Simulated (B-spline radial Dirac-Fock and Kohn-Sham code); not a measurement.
# Magnetic form factor of the 5d shell of Ds³⁶⁺

System: darmstadtium as Ds³⁶⁺, [Xe] 4f14 5d6 (predicted ground configuration).

Input file task.json (cfg lists n, l and occupation; rrms is the nuclear radius in fm):

```json
{"items": [{
  "Z": 110,
  "q": 36,
  "cfg": [[1, 0, 2], [2, 0, 2], [2, 1, 6], [3, 0, 2], [3, 1, 6], [3, 2, 10], [4, 0, 2], [4, 1, 6], [4, 2, 10], [4, 3, 14], [5, 0, 2], [5, 1, 6], [5, 2, 6]],
  "A": 282,
  "rrms": 6.0522,
  "do": ["scatter"],
  "s": [0.0, 0.04, 0.05, 0.07, 0.08, 0.1, 0.12, 0.14, 0.17, 0.21, 0.26, 0.31, 0.38, 0.46, 0.56, 0.68, 0.83, 1.0, 1.22, 1.48, 1.8, 2.18, 2.65],
  "pz": [0, 0.1, 0.2, 0.3, 0.4, 0.5, 0.6, 0.8, 1.0, 1.2, 1.4, 1.6, 1.8, 2.0, 2.5, 3.0, 4.0, 5.0, 7.0, 10.0, 15.0, 20.0, 30.0, 40.0, 60.0, 100.0],
  "hv_scatter": [1000, 5000, 8047.8, 17479.3, 20000, 30000, 200000, 500000]
}]}
```

Command: `python xray_run.py task.json out`

Model: Dirac-Fock orbitals of the configuration average with a finite nucleus. Program: a radial atomic solver. ⟨j_K⟩ is the integral of the 5d radial density with the spherical Bessel function j_K(4πsr), s = sin θ/λ.

| s (Å⁻¹) | ⟨j0⟩ | ⟨j2⟩ | ⟨j4⟩ |
| --- | --- | --- | --- |
| 0 | 1.0000 | 0.0000 | 0.0000 |
| 0.04 | 0.9961 | 0.0016 | 0.0000 |
| 0.05 | 0.9939 | 0.0025 | 0.0000 |
| 0.07 | 0.9880 | 0.0048 | 0.0000 |
| 0.08 | 0.9843 | 0.0062 | 0.0000 |
| 0.1 | 0.9756 | 0.0097 | 0.0000 |
| 0.12 | 0.9650 | 0.0139 | 0.0001 |
| 0.14 | 0.9527 | 0.0188 | 0.0001 |
| 0.17 | 0.9309 | 0.0273 | 0.0003 |
| 0.21 | 0.8961 | 0.0407 | 0.0006 |
| 0.26 | 0.8445 | 0.0603 | 0.0014 |
| 0.31 | 0.7852 | 0.0823 | 0.0026 |
| 0.38 | 0.6924 | 0.1152 | 0.0056 |
| 0.46 | 0.5782 | 0.1529 | 0.0112 |
| 0.56 | 0.4335 | 0.1949 | 0.0219 |
| 0.68 | 0.2737 | 0.2303 | 0.0401 |
| 0.83 | 0.1168 | 0.2438 | 0.0688 |
| 1 | 0.0108 | 0.2186 | 0.1021 |
| 1.22 | -0.0272 | 0.1458 | 0.1313 |
| 1.48 | 0.0055 | 0.0551 | 0.1308 |

Radial moments of the shell: ⟨r²⟩ = 0.3343, ⟨r⁴⟩ = 0.1547, ⟨r⁶⟩ = 0.09024 in powers of bohr.

Values without a named source are computed, but for edge energies of neutral atoms, which are taken from tables.
